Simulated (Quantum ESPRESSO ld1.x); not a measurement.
All-electron atom: Se2+ in [Ar] 3d10 4s2 4p2.

Calculated with ld1.x of Quantum ESPRESSO 7.5: Dirac Kohn-Sham, LDA (Slater exchange, Perdew-Zunger correlation), spin-unpolarised, spherical densities, point nucleus; open shells fill j = l - 1/2 first.

Energy parts (eV):
total: -66009.4
kinetic: 67571.6
electron-nucleus: -158768.2
Hartree: 27473.7
exchange-correlation: -2286.5

Orbitals (lengths in bohr, moments of r in powers of bohr; r(90%) holds 90 % of the orbital's charge):
orbital  occ.  eigenvalue (eV)  r(90%)
1s1/2       2         -12502.5  0.0789
2s1/2       2         -1626.71   0.303
2p1/2       2         -1463.13   0.276
2p3/2       4         -1421.45   0.281
3s1/2       2         -235.164   0.858
3p1/2       2         -179.199   0.893
3p3/2       4         -173.310   0.909
3d3/2       4         -76.4187    1.04
3d5/2       6         -75.5191    1.05
4s1/2       2         -37.7819    2.49
4p1/2       2         -25.9591    2.93
4p3/2       0         -25.4318    2.98

The highest occupied level is 4p1/2 at -25.959 eV. The density falls to 0.001 e/bohr^3 at r = 3.56 bohr. Summed over all electrons, <r^2> = 23.78 bohr^2, which gives a Langevin (diamagnetic) susceptibility term of -18.8 x 10^-6 cm^3/mol. For comparison, the ionisation energy in NIST's Atomic Spectra Database is 31.70 eV (measured). In exact Kohn-Sham theory the highest level is minus the ionisation energy, but local and semilocal functionals leave it too shallow, through self-interaction and a potential that decays too fast; potentials with the right tail come closer.

Beside tabulated values, note that spin-unpolarised runs miss the spin-polarisation part of the exchange energy of open shells.

Time and hardware: the run behind this needed 0.75 s of wall time on one thread (processor not recorded).
